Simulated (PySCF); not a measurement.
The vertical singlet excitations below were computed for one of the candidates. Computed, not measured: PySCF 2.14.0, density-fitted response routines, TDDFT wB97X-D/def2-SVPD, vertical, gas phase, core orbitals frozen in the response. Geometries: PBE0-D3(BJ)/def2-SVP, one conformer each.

```json
{"state": "S1", "E (eV)": "5.24", "λ (nm)": "236.4", "f": "0.408"}
{"state": "S2", "E (eV)": "5.56", "λ (nm)": "223.1", "f": "0.214"}
{"state": "S3", "E (eV)": "6.29", "λ (nm)": "197.1", "f": "0.097"}
{"state": "S4", "E (eV)": "6.51", "λ (nm)": "190.4", "f": "0.0074"}
{"state": "S5", "E (eV)": "7.01", "λ (nm)": "176.9", "f": "0.011"}
{"state": "S6", "E (eV)": "7.09", "λ (nm)": "174.8", "f": "0.0012"}
```

Question: Which candidate is it?
A. `C=C1C=C1CCC`
B. `C1=C[C@H]2CC[C@@H]1C2`
C. `C=CC(C=C)=CC`

Answer: C. Its S1 lies at 5.24 eV; the nearest of the others has S1 at 4.75 eV. S1 is HOMO→LUMO (84%), HOMO→LUMO+1 (14%). Löwdin shares by element: HOMO carbon 68% or more (atoms not listed hold the other 32%); LUMO carbon 63% or more (atoms not listed hold the other 37%). At the same level the other candidates give, for their lowest levels:
- `C1=C[C@H]2CC[C@@H]1C2`: 6.62 eV (f 0.131); 7.04 eV (f 0.045); 7.63 eV (f 0.012); 7.99 eV (f 0.000); 8.00 eV (f 0.000); T1 4.17 eV; HOMO -8.67, LUMO 2.13 eV
- `C=C1C=C1CCC`: 4.75 eV (f 0.028); 5.80 eV (f 0.014); 6.48 eV (f 0.000); 6.69 eV (f 0.023); 6.95 eV (f 0.008); T1 3.67 eV; HOMO -7.52, LUMO 1.70 eV

The values belong to the conformer `[CH2:1]=[CH:2][C:3]([CH:4]=[CH2:5])=[CH:6][CH3:7]`: C1–C2–C3–C4 -14°, C2–C3–C4–C5 -36°.
Triplets come from the Tamm–Dancoff approximation.

Run times: 3 timed runs behind this (TDDFT wB97X-D/def2-SVPD; inputs of 17 atoms) needed 50 to 79 s of wall time each, on one thread (processor not recorded).
